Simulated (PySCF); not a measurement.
## Broadened absorption spectrum of C5H7ClN2Si

Compound: C₅H₇ClN₂Si.
SMILES: `C=Cc1c(Cl)ncn1[SiH3]`

Level of theory: PySCF, TDDFT CAM-B3LYP/def2-SVPD, vertical, gas phase, core orbitals frozen in the response. Isolated species at its GFN2-xTB geometry (one conformer only). Torsions of this conformer, `[CH2:1]=[CH:2][c:3]1[c:4]([Cl:5])[n:6][cH:7][n:8]1[SiH3:9]`: C1–C2–C3–C4 -3°.

Computed states:

```
state  E (eV)       f
   S1    4.94   0.318
   S2    5.73  0.0042
   S3    6.10  0.0047
   S4    6.20  0.0060
   S5    6.35  0.0012
   S6    6.39  0.0007
   S7    6.57  0.0009
   S8    6.63   0.256
```

Broadening: Gaussians 0.5 eV wide at half height, area fixed by f = 4.319×10⁻⁹ ∫ε dν̃. The width is an assumption, not a result. The curve ends short of the highest state used, and states not computed would add to its high-energy end.

Problem. What does the envelope look like, and where are its maxima?

Solution. 
```
λ (nm)  ε (L mol⁻¹ cm⁻¹)
 205.6               850
 208.2               606
 210.8               470
 213.4               388
 215.9               338
 218.5               312
 221.1               336
 223.7               465
 226.3               794
 228.8              1414
 231.4              2499
 234.0              4125
 236.6              6291
 239.2              8865
 241.8             11576
 244.3             13978
 246.9             15910
 249.5             16985
 252.1             17074
 254.7             16219
 257.2             14681
 259.8             12602
 262.4             10320
 265.0              8086
 267.6              6078
 270.2              4393
 272.7              3106
 275.3              2094
 277.9              1367
 280.5               865
 283.1               532
 285.6               325
 288.2               190
 290.8               109
 293.4                61
 296.0                33
```

Maxima: 251 nm (4.94 eV), ε about 17000, made up of S1 (100%) (ε in L mol⁻¹ cm⁻¹; maxima over ε = 5, shares over 10%). At its high-energy end, 6.03 eV, the curve is still rising (ε about 850, from S3, S4 and S8).

Problem. What would ε be at 4.94 eV, the highest of these maxima, with half the width (0.25 eV)?

Solution. About 34300 L mol⁻¹ cm⁻¹ against 17200, a factor of about 2.00; a lone state at its own centre would give exactly 2.

Problem. On this curve, what absorbance would a 10⁻⁵ mol/L sample give at 248 nm over a 1 cm path?

Solution. 248 nm is 4.999 eV, where ε is about 16000 L mol⁻¹ cm⁻¹, so A = ε c l ≈ 0.16 (Beer–Lambert, with the gas-phase spectrum and the assumed width).

Problem. Does any computed singlet lie in the visible range?

Solution. No computed singlet lies in the visible range (380 to 750 nm); the lowest, at 251 nm, stands 1.68 eV above its violet end (3.26 eV); a Tamm–Dancoff triplet lies at 404 nm, without intensity as long as spin–orbit coupling is left out.

Time and hardware: the TDDFT CAM-B3LYP/def2-SVPD run behind this (16 atoms in its input) took 2.4 min of wall time on one thread of Arm Neoverse N1, with a peak memory of 1.3 GiB. The host was shared with other jobs.
